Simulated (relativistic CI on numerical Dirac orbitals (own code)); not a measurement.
## Sensitivity of the levels of Lr30+ to α and to the nuclear radius

These numbers are calculated, not measured: Dirac-Coulomb-Breit CI, orbitals from a KLI potential per configuration, derivatives by finite differences, unscaled Slater integrals, QED left out (own radial code, finite nucleus).

Configuration list (outside the closed core [Kr] 4d10 4f14): 5s²5p⁶5d⁵, 5s²5p⁶5d⁴5f, 5s²5p⁴5d⁷, 5s²5p⁶5d⁴6s, 5s5p⁶5d⁶, 5s²5p⁶5d³6s², 5p⁶5d⁷, 5p⁶5d⁵6s². Levels of other configurations are missing.

With x = (α/α₀)² − 1 an excitation energy changes as ω = ω₀ + qx; K = 2q/ω₀ is the relative enhancement. Terms are leading LS components, so labels can repeat. The field-shift factor is F = δν/δ⟨r²⟩ for the transition from the lowest level.

Lowest level 5s²5p⁶5d⁵ ²D5/2.

```csv
Level,ω₀ (cm⁻¹),q (cm⁻¹),K,F (GHz/fm²)
5s²5p⁶5d⁵ ⁶S5/2,151481,183400,2.42,38.2
5s²5p⁶5d⁵ ⁴G7/2,180548,180800,2,38.2
5s²5p⁶5d⁵ ⁴D3/2,181926,182100,2,36.7
5s²5p⁶5d⁵ ²H11/2,188605,179900,1.91,40.1
5s²5p⁶5d⁵ ²G9/2,198419,182500,1.84,39.5
5s²5p⁶5d⁵ ²D5/2,204637,184900,1.81,40.1
5s²5p⁶5d⁵ ⁴P1/2,211347,191500,1.81,39.4
5s²5p⁶5d⁵ ²F7/2,215385,182600,1.7,37.5
5s²5p⁶5d⁵ ²D3/2,251832,192500,1.53,43.7
5s²5p⁶5d⁵ ⁶S5/2,327672,362400,2.21,73.5
5s²5p⁶5d⁵ ⁴D7/2,350090,365400,2.09,74.5
5s²5p⁶5d⁵ ⁴G11/2,356117,363600,2.04,77.2
5s²5p⁶5d⁵ ⁴G9/2,358385,364000,2.03,75.5
```

At this charge energies of transitions that change n are usually good to better than 1 %, and those within a shell (Δn = 0) to a few per cent. Terms inside the open d or f shell come out 10 to 20 % too wide with unscaled integrals.
